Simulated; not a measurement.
The same ligand exchange along the group B, Al, Ga, In.

Program: an electronic-structure code. Geometries: PBE0-D4/def2-TZVP. ΔE: electronic, gas phase. CBS: MP2 limit from def2 TZ/QZ plus the TZ coupled-cluster correction, frozen cores. This one scheme is used for every species. Functionals use def2-TZVPP. Elements past krypton have def2 core potentials. For Ga, In outer-core shells are correlated without core-valence functions, which leaves a few kJ/mol of doubt a bond. Scalar relativity is left out up to krypton. Each species was taken in one conformer, which may not be the lowest.

```csv
reaction,ωB97X-V (kcal/mol),PBE0-D4 (kcal/mol),CCSD/CBS(def2) (kcal/mol),r2SCAN-D4 (kcal/mol)
`OB(Cl)O[SiH3]` + `CC(C)S` → `CC(C)S[SiH3]` + `OB(O)Cl`,8.1,5.1,8.8,6.8
`[OH][Al]([Cl])[O][SiH3]` + `CC(C)S` → `CC(C)S[SiH3]` + `[OH][Al]([OH])[Cl]`,12.6,9.7,13.5,11.2
`[OH][Ga]([Cl])[O][SiH3]` + `CC(C)S` → `CC(C)S[SiH3]` + `[OH][Ga]([OH])[Cl]`,10.4,7.7,11.2,9.1
`[OH][In]([Cl])[O][SiH3]` + `CC(C)S` → `CC(C)S[SiH3]` + `[OH][In]([OH])[Cl]`,10.3,7.3,11.5,8.9
```

(1) Give the CCSD(T)/CBS values in the same order. (An estimate is asked.)

Largest T1 diagnostic: 0.016, for `[OH][In]([OH])[Cl]`.

Answers

(1) The calculation gave: 7.9, 12.3, 10.2, 10.5 kcal/mol.

Wall-clock times of runs on species here: PBE0-D4/def2-TZVP vibrational analysis (7 runs), 78 s to 4.5 min each. They ran on 2 to 4 threads of various Arm Neoverse and Intel Xeon processors (where recorded). Some shared hosts; development build.
